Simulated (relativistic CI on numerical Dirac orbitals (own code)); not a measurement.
Radial Dirac CI calculation of Po²⁺.

Command:

```sh
python run_levels.py task.json out
```

Input:

```
atom Po  Z=84  charge=2  electrons=82
nucleus A=209  rms_radius_fm=5.5628
hamiltonian dirac-coulomb  breit=on  qed=on  c_scale=1
orbitals kli  potential=per-configuration
slater_scale 1
correlation none
mixing on
grid step=0.008 r_max=86.5
scf mixing=0.4 start=green max_iterations=30 tolerance=2e-08 node_fill=0.05
configurations
  [Xe] 4f14 5d10 6s2 6p2
  [Xe] 4f14 5d10 6s 6p3
  [Xe] 4f14 5d10 6s2 6p 6d
end
```

Output:

```
SCF 1: [Xe] 4f14 5d10 6s2 6p2
 iter      energy (Ha)   residual   last orbital (Ha)
    1    -22186.467535   3.27e+00     -1.56321
    2    -22226.521032   9.19e-01     -1.01540
    3    -22229.625436   2.84e-01     -0.88428
    4    -22229.891866   1.41e-01     -0.90486
    5    -22229.917875   1.32e-02     -0.88933
    6    -22229.916642   6.68e-03     -0.88744
    7    -22229.917897   1.16e-03     -0.88844
    8    -22229.917825   6.11e-04     -0.88844
    9    -22229.917741   1.26e-05     -0.88836
   10    -22229.917738   4.62e-06     -0.88837
   11    -22229.917738   3.79e-07     -0.88837
   12    -22229.917738   7.64e-09     -0.88837
SCF 2: [Xe] 4f14 5d10 6s 6p3
 iter      energy (Ha)   residual   last orbital (Ha)
    1    -22186.292628   3.26e+00     -1.56321
    2    -22226.066478   9.18e-01     -1.01246
    3    -22229.166377   2.85e-01     -0.88339
    4    -22229.428863   1.42e-01     -0.90778
    5    -22229.454958   1.35e-02     -0.89203
    6    -22229.453855   6.58e-03     -0.88998
    7    -22229.455111   1.80e-03     -0.89116
    8    -22229.454953   5.96e-04     -0.89106
    9    -22229.454876   1.21e-05     -0.89098
   10    -22229.454873   4.68e-06     -0.89098
   11    -22229.454873   4.07e-07     -0.89098
   12    -22229.454873   6.93e-09     -0.89098
SCF 3: [Xe] 4f14 5d10 6s2 6p 6d
 iter      energy (Ha)   residual   last orbital (Ha)
    1    -22186.501773   3.26e+00     -0.77090
    2    -22226.081309   9.19e-01     -0.51628
    3    -22229.176952   2.86e-01     -0.46522
    4    -22229.436996   1.45e-01     -0.47157
    5    -22229.462544   1.58e-02     -0.46547
    6    -22229.461202   6.15e-03     -0.46425
    7    -22229.462518   2.69e-03     -0.46472
    8    -22229.462192   2.79e-04     -0.46461
    9    -22229.462155   2.10e-05     -0.46459
   10    -22229.462156   5.26e-06     -0.46459
   11    -22229.462157   4.27e-07     -0.46459
   12    -22229.462157   7.69e-09     -0.46459
orbital energies (Ha): 5s -7.0694  5p1/2 -5.4114  5p3/2 -4.4282  5d3/2 -2.0903  5d5/2 -1.9654  6s -1.3772  6p1/2 -1.0020  6p3/2 -0.8884
configuration averages (Ha): Dirac-Coulomb, Breit, QED
  6s2 6p2                     -22229.917738   26.977804   18.657266
  6s 6p3                      -22229.454873   26.977798   18.655308
  6s2 6p 6d                   -22229.462157   26.976771   18.657262
levels: no., configuration, term, J, E (cm-1), weight
   1 6s2 6p2                3P   0                0.0  0.83
   2 6s2 6p2                3P   1            18768.2  1.00
   3 6s2 6p2                3P   2            24598.2  0.53
   4 6s2 6p2                1D   2            49012.6  0.53
   5 6s2 6p2                1S   0            63816.2  0.83
   6 6s 6p3                 5S*  2            83925.1  0.79
   7 6s 6p3                 3D*  1           101198.0  0.44
   8 6s 6p3                 3D*  2           103475.5  0.31
   9 6s2 6p 6d              3F*  2           105781.0  0.64
  10 6s2 6p 6d              3F*  3           109642.1  0.33
  11 6s2 6p 6d              3F*  3           121394.2  0.47
  12 6s 6p3                 3D*  2           122005.3  0.34
  13 6s 6p3                 3P*  0           126011.9  0.68
  14 6s2 6p 6d              3D*  1           126558.6  0.36
lowest total energy -22184.430955 Ha
end: converged
```

Against the reference input this run has: iteration limit 30, grid step 0.008. The reference run ends at -22184.430798 Ha with Breit and QED terms.

With so few configurations and no correlation, terms lie too far apart (by 10 to 50 % or more near neutrality), their order can be wrong, and levels of other configurations are missing.

Run time about 0.93 s of CPU on one thread of Neoverse-N1 (shared host).
